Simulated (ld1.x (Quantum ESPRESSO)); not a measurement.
# Building the ultrasoft potential for Th (LDA (PZ), scalar-relativistic).

thorium, ultrasoft, made with ld1.x (Quantum ESPRESSO) 7.5 (LDA (PZ), scalar-relativistic). Core [Xe] 4f14 5d10, reference 5f0 6s2 6p6 6d2 7s1.5 7p0 (charge +0.5). Waves: 6s (bound): rcut 2.50, rcutus 2.75 bohr; 7s (bound): rcut 2.50, rcutus 2.75 bohr; 6p (bound): rcut 2.40, rcutus 2.50 bohr; 7p (bound, empty): rcut 2.40, rcutus 2.50 bohr; 6d (bound): rcut 3.10, rcutus 3.55 bohr; 6d channel at 0.05 Ry: rcut 3.10, rcutus 3.55 bohr; 5f (bound, empty): rcut 1.90, rcutus 2.25 bohr; 5f channel at 0.7 Ry: rcut 1.90, rcutus 2.25 bohr. Local part: all-electron potential smoothed inside 3.00 bohr (lloc = -1). Core correction: Bessel-smoothed model core, default radius (core density twice the valence density). Augmentation charge: PSQ, inside the norm-conserving radii.

All-electron outer shells of the reference configuration (LDA (PZ), scalar-relativistic, ld1.x):

| shell | level (eV) | outermost node (bohr) | outermost maximum (bohr) |
| --- | --- | --- | --- |
| 5p | -193.47 | 0.42 | 0.73 |
| 5d | -93.89 | 0.44 | 0.84 |
| 6s | -49.08 | 0.81 | 1.40 |
| 6p | -26.38 | 0.92 | 1.67 |
| 7s | -7.07 | 1.81 | 3.45 |
| 5f | -6.89 | 0.46 | 1.15 |
| 6d | -5.93 | 1.12 | 2.43 |
| 7p | -3.41 | 2.25 | 4.60 |

Is the overlap operator S = 1 + Σ q|β⟩⟨β| positive definite (Bessel basis up to 400 Ry)?

No: its lowest eigenvalue is -9.355, in the p channel, so the generalised eigenproblem breaks down once the basis is large enough.

Its largest configuration-test error is -38 meV (5f0 6s2 6p6 6d2 7s1 7p0). Test run stopped at test 3 of 9 (negative rho).

The ghost test of this file was not conclusive. Its overlap operator is not positive definite in a basis up to 400 Ry (lowest eigenvalue p -9.36), so the file is unfit for use: the generalised eigenproblem breaks down once the basis is large enough, and its test numbers describe a broken file.

Timing: the run behind this took 6.3 s on one thread (processor not recorded).
